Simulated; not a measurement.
Relaxation of [W(PH2)(CO)5]- (C5H2O5PW⁻) with RKS PBE-D4/def2-SVP.

```sh
$ dft run in.yaml --threads 4 --pin off --events-out ev --progress --plain --max-ram 6963MiB
```

```yaml
crystal:
  periodic: [false, false, false]
  atoms:
    - {symbol: W, position_ang: [0.003540, -0.161460, -0.342560]}
    - {symbol: P, position_ang: [-0.015150, 0.016700, 2.253370]}
    - {symbol: H, position_ang: [0.962410, 0.961500, 2.509510]}
    - {symbol: H, position_ang: [-1.005610, 0.952100, 2.494080]}
    - {symbol: C, position_ang: [0.016610, -0.207160, -2.315000]}
    - {symbol: O, position_ang: [0.023130, -0.238360, -3.472270]}
    - {symbol: C, position_ang: [1.989060, -0.159780, -0.216740]}
    - {symbol: O, position_ang: [3.130780, -0.151380, -0.066010]}
    - {symbol: C, position_ang: [-1.983770, -0.156890, -0.242730]}
    - {symbol: O, position_ang: [-3.127390, -0.141450, -0.105960]}
    - {symbol: C, position_ang: [0.004130, 1.813520, -0.059060]}
    - {symbol: O, position_ang: [0.002770, 2.922500, 0.254690]}
    - {symbol: C, position_ang: [-0.000070, -2.148760, -0.347730]}
    - {symbol: O, position_ang: [-0.000450, -3.301090, -0.343570]}
basis:
  gaussian: {orbitals: def2-SVP}
total_charge: -1
hamiltonian: {xc: pbe, dispersion: d4}
scf: {lower_state_search: "off"}
output: {orbitals: {seedname: orbitals}}
relax: {f_tol: 0.03, max_steps: 70}
```

It took 20 s on 4 threads of Arm Neoverse V1 on a shared host.

Positions (Å) and forces (eV/Å) at steps 1, 2, 3, 4, 6 of 6:

```xyz
14
step=1 energy=-26538.7747 eV
W     0.004   -0.161   -0.343   -0.006    0.096   -0.857
P    -0.015    0.017    2.253    0.005   -2.040    0.360
H     0.962    0.962    2.510    1.043    0.934    0.178
H    -1.006    0.952    2.494   -1.054    0.924    0.164
C     0.017   -0.207   -2.315   -0.010    0.084    1.252
O     0.023   -0.238   -3.472    0.014   -0.002   -2.178
C     1.989   -0.160   -0.217   -0.544   -0.039    0.112
O     3.131   -0.151   -0.066    2.189    0.008    0.161
C    -1.984   -0.157   -0.243    0.523   -0.024    0.120
O    -3.127   -0.141   -0.106   -2.165    0.010    0.130
C     0.004    1.814   -0.059   -0.002   -0.331   -0.031
O     0.003    2.922    0.255    0.000    2.023    0.303
C     0.000   -2.149   -0.348    0.010    0.583    0.352
O     0.000   -3.301   -0.344   -0.006   -2.226   -0.066
14
step=2 energy=-26539.2141 eV
W     0.003   -0.130   -0.384   -0.002   -0.288    0.394
P    -0.016   -0.119    2.388    0.010   -0.448   -0.539
H     0.998    0.878    2.521    0.270    0.264    0.124
H    -1.040    0.870    2.508   -0.277    0.266    0.119
C     0.017   -0.168   -2.394   -0.004    0.160    0.467
O     0.024   -0.188   -3.570    0.002   -0.034   -0.192
C     2.060   -0.148   -0.205   -0.232    0.087   -0.095
O     3.221   -0.152   -0.055   -0.009   -0.033    0.021
C    -2.056   -0.142   -0.232    0.232    0.092   -0.090
O    -3.218   -0.141   -0.097    0.010   -0.037    0.020
C     0.004    1.924   -0.114   -0.002   -0.103   -0.059
O     0.003    3.069    0.135    0.001   -0.207   -0.064
C     0.001   -2.191   -0.274    0.001    0.061   -0.212
O     0.000   -3.362   -0.226   -0.001    0.218    0.108
14
step=3 energy=-26539.2559 eV
W     0.003   -0.160   -0.364    0.002    0.198   -0.073
P    -0.015   -0.083    2.325    0.000   -0.163    0.048
H     1.010    0.912    2.539    0.053    0.061    0.009
H    -1.051    0.904    2.524   -0.055    0.062    0.011
C     0.017   -0.140   -2.367   -0.002   -0.117    0.022
O     0.024   -0.130   -3.545    0.001    0.067    0.000
C     2.053   -0.160   -0.204   -0.025   -0.059    0.010
O     3.214   -0.162   -0.060   -0.025    0.018   -0.014
C    -2.048   -0.154   -0.232    0.026   -0.058    0.012
O    -3.212   -0.152   -0.103    0.025    0.016   -0.015
C     0.004    1.886   -0.117    0.000    0.057    0.084
O     0.003    3.032    0.118    0.000   -0.119   -0.088
C     0.000   -2.212   -0.286    0.000    0.010   -0.032
O    -0.001   -3.381   -0.229    0.000    0.029    0.028
14
step=4 energy=-26539.2600 eV
W     0.003   -0.150   -0.363   -0.002    0.004   -0.052
P    -0.016   -0.108    2.333    0.001    0.008    0.017
H     1.010    0.892    2.548    0.002   -0.003    0.011
H    -1.053    0.884    2.534   -0.002   -0.002    0.010
C     0.017   -0.137   -2.364    0.001   -0.007   -0.004
O     0.024   -0.119   -3.543    0.000    0.016    0.006
C     2.050   -0.160   -0.205    0.002    0.014    0.014
O     3.212   -0.163   -0.065    0.003   -0.009   -0.010
C    -2.046   -0.154   -0.233   -0.003    0.015    0.014
O    -3.210   -0.154   -0.108   -0.002   -0.010   -0.010
C     0.004    1.894   -0.130    0.000    0.023    0.035
O     0.004    3.044    0.080    0.000   -0.031   -0.035
C     0.000   -2.200   -0.278    0.001   -0.042   -0.008
O    -0.001   -3.368   -0.207    0.000    0.024    0.012
14
step=6 energy=-26539.2610 eV
W     0.003   -0.150   -0.362   -0.001    0.007    0.015
P    -0.016   -0.116    2.339    0.000    0.018    0.003
H     1.012    0.882    2.563   -0.008   -0.008   -0.002
H    -1.053    0.875    2.549    0.008   -0.008   -0.002
C     0.017   -0.127   -2.363    0.001    0.003   -0.010
O     0.024   -0.092   -3.541    0.000    0.001    0.008
C     2.051   -0.161   -0.207    0.007   -0.003   -0.003
O     3.213   -0.170   -0.073   -0.003    0.001    0.000
C    -2.046   -0.156   -0.235   -0.007   -0.003   -0.003
O    -3.211   -0.161   -0.116    0.003    0.001    0.000
C     0.004    1.894   -0.141    0.000    0.004   -0.006
O     0.004    3.049    0.044    0.000   -0.004    0.001
C     0.000   -2.200   -0.270    0.000   -0.017   -0.001
O    -0.002   -3.368   -0.187    0.000    0.008    0.000
```

In the def2 sets W takes a core potential; there is no spin–orbit coupling.
